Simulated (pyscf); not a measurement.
**H₃C–Sb(CH₃)–NH₂, singlet**

Gas-phase minimum from PySCF at ωB97X-D3(BJ)/def2-SVP, one conformer. 

```xyz
12

C      0.5047    -1.4134    -1.5295
Sb     0.5918    -0.0058     0.0937
C     -1.5559     0.2426     0.1660
N      1.0509     1.5677    -1.1329
H      1.5214    -1.6183    -1.8946
H      0.0470    -2.3564    -1.1933
H     -0.0940    -0.9946    -2.3524
H     -1.8241     1.0716     0.8383
H     -1.9472     0.4538    -0.8414
H     -2.0279    -0.6784     0.5429
H      1.3309     2.4026    -0.6221
H      0.3039     1.8273    -1.7761
```

Bonded distances (Å): C1–Sb2 2.150, C1–H5 1.100, C1–H6 1.101, C1–H7 1.100, Sb2–C3 2.163, Sb2–N4 2.047, C3–H8 1.100, C3–H9 1.101, C3–H10 1.101, N4–H11 1.018, N4–H12 1.019. Angles (°): Sb2–C1–H5 109.6, Sb2–C1–H6 110.3, Sb2–C1–H7 109.7, H5–C1–H6 109.0, H5–C1–H7 109.0, H6–C1–H7 109.2, C1–Sb2–C3 93.4, C1–Sb2–N4 93.4, C3–Sb2–N4 98.9, Sb2–C3–H8 110.4, Sb2–C3–H9 110.1, Sb2–C3–H10 109.9, H8–C3–H9 109.1, H8–C3–H10 108.4 (the first ones only).

Properties at ωB97X-D3(BJ)/def2-SVP:

- Harmonic wavenumbers, unscaled = 104, 123, 157, 181, 199, 233, 522, 536, 550, 636, 721, 751, 764, 837, 894, 1241, 1253, 1438, 1441, 1447, 1453, 1557, 3066, 3073, 3177, 3184, 3186, 3195, 3558, 3659 cm⁻¹
- Zero-point energy = 61.7 kcal/mol
- Rotational symmetry number = 1
- Entropy of this conformer at 298 K and 1 atm, rigid rotor and harmonic oscillator, modes under 100 cm⁻¹ raised to 100 = 361.0 J/(mol K)
- Dipole moment = 1.26 D

Single-point totals, which compare only within one level:

| level | total energy (hartree) |
|---|---|
| ωB97X-D3(BJ)/def2-TZVP | -376.24654 |
| PBE/def2-TZVP | -375.89955 |
| r²SCAN/def2-TZVP | -376.10045 |
| B3LYP-D3(BJ)/def2-TZVP | -376.19767 |
| PBE0-D3(BJ)/def2-TZVP | -375.93749 |
| M06-2X/def2-TZVP | -375.93598 |
| ωB97M-D3(BJ)/def2-TZVP | -376.17424 |

Soft torsions are taken as harmonic, which can shift the entropy by several J/(mol K). Elements past Kr carry the def2 core potentials, without spin-orbit coupling.
